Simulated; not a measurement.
Si(H)(F)(Cl)(OMe) (CH4ClFOSi), SMILES F[SiH](Cl)OC.

Coordinates come from a B3LYP-D3(BJ)/def2-SVP optimisation. The values are those of a single conformer.

Two levels are set side by side: PBE/def2-SVPD and PBE0/def2-SVPD. Energy differences of separate SCF runs at the same geometry; the states with an electron removed or added have multiplicity 2 and 2. Differences are taken from unrounded values.

```json
[
 {"quantity": "vertical ionisation energy (eV)", "PBE0": "11.26", "PBE": "10.74", "PBE minus PBE0": "-0.52"},
 {"quantity": "vertical singlet–triplet gap (eV)", "PBE0": "7.86", "PBE": "7.22", "PBE minus PBE0": "-0.64"}
]
```
